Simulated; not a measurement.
Reaction (substitution at a C–S bond): `CSC(C)C` + `[O]=[Mo](=[O])([OH])[F]` → `C[O][Mo](=[O])(=[O])[F]` + `CC(C)S`

Isolated molecules relaxed with PBE0-D4/def2-TZVP; ΔE leaves out vibrations. CCSD(T)/CBS is the MP2 limit (def2-TZVPP, def2-QZVPP) plus CCSD(T) − MP2 in def2-TZVPP, frozen cores. Functionals use def2-TZVPP. Elements past krypton have def2 core potentials. For Mo outer-core shells are correlated without core-valence functions, which leaves a few kJ/mol of doubt a bond. One conformer a species, not always the lowest.

`CSC(C)C`:

```xyz
15

C    -1.064   -1.004    1.466
S    -0.299    0.620    1.562
C     0.435    0.809   -0.092
C     1.529   -0.208   -0.368
C    -0.607    0.846   -1.197
H    -1.844   -1.046    0.704
H    -0.331   -1.793    1.292
H    -1.526   -1.174    2.439
H     0.892    1.801   -0.009
H     2.021    0.014   -1.320
H     1.120   -1.218   -0.443
H     2.282   -0.202    0.422
H    -1.371    1.598   -0.994
H    -0.135    1.078   -2.156
H    -1.102   -0.123   -1.306
```

`[O]=[Mo](=[O])([OH])[F]`:

Z-matrix (Å, degrees):
```
Mo
O 1 1.670
O 1 1.860 2 110.0
O 1 1.669 2 107.9 3 118.5
F 1 1.844 2 109.7 3 -121.6
H 3 0.961 1 124.6 2 -14.9
```

`C[O][Mo](=[O])(=[O])[F]`:

Z-matrix (Å, degrees):
```
C
O 1 1.410
H 1 1.093 2 111.0
H 1 1.092 2 108.6 3 -120.4
H 1 1.092 2 108.9 3 120.8
Mo 2 1.837 1 137.9 3 -5.2
O 6 1.674 2 109.4 1 -122.0
O 6 1.673 2 108.6 1 -4.4
F 6 1.849 2 110.2 1 116.6
```

`CC(C)S`:

```xyz
12

C    -1.303   -0.266   -0.004
C     0.070    0.110   -0.530
C     0.912    0.822    0.513
S     0.940   -1.324   -1.243
H    -1.903   -0.756   -0.772
H    -1.216   -0.951    0.844
H    -1.838    0.625    0.341
H    -0.049    0.764   -1.400
H     0.403    1.725    0.863
H     1.078    0.175    1.379
H     1.885    1.104    0.111
H     1.021   -2.031   -0.102
```

(1) Is it downhill or uphill in electronic energy at CCSD(T)/CBS, and by how much? (An estimate is asked.)

(2) What do these levels give: revPBE-D4, BLYP-D4, PBE-QIDH, revPBE, BLYP, PBE0, r2SCANh, CAM-B3LYP, CCSD/def2-SVP, MP2/def2-TZVPP, HF/def2-QZVPP, SCS-MP2/def2-QZVPP? (Best estimate.)

Largest T1 diagnostic among the species: 0.025, so the coupled-cluster value is less sure than usual.

Results:

(1) The calculation gave: Uphill: ΔE = +35.4 kJ/mol.

(2) The calculation gave: revPBE-D4 36.6, BLYP-D4 27.7, PBE-QIDH 35.1, revPBE 29.5, BLYP 22.2, PBE0 33.3, r2SCANh 33.3, CAM-B3LYP 25.8, CCSD/def2-SVP 10.2, MP2/def2-TZVPP 36.2, HF/def2-QZVPP 19.9, SCS-MP2/def2-QZVPP 33.7 kJ/mol.

Leaving LDA and LC-ωPBE aside and taking each functional with its dispersion term where it has one, the values spread over 9.0 kJ/mol, from BLYP-D4 to revPBE-D4. From BLYP to BHLYP (50 % exact exchange), in def2-TZVPP and without D4, ΔE moves by +3.3 kJ/mol. At CCSD(T), def2-SVP lies −25.7 kJ/mol from the extrapolated value and def2-TZVPP −4.5 kJ/mol.

Wall-clock times of runs on species here (6 to 15 atoms): revPBE-D4/def2-TZVPP single point (4 runs), 1.2 to 3 s each; PBE-D4/def2-TZVPP single point (4 runs), 1.6 to 3.8 s each; PBE0-D4/def2-TZVPP single point (4 runs), 1.8 to 4.2 s each; CCSD(T)/def2-SVP single point (4 runs), 2.4 to 20 s each; PBE0-D4/def2-TZVP relaxation (4 runs), 10 to 48 s each; CCSD(T)/def2-TZVPP single point (4 runs), 59 s to 17 min each. They ran on 4 threads of Arm Neoverse N1 or Arm Neoverse V1 (where recorded). Some hosts were shared, so the times are rough. The program was a development build.
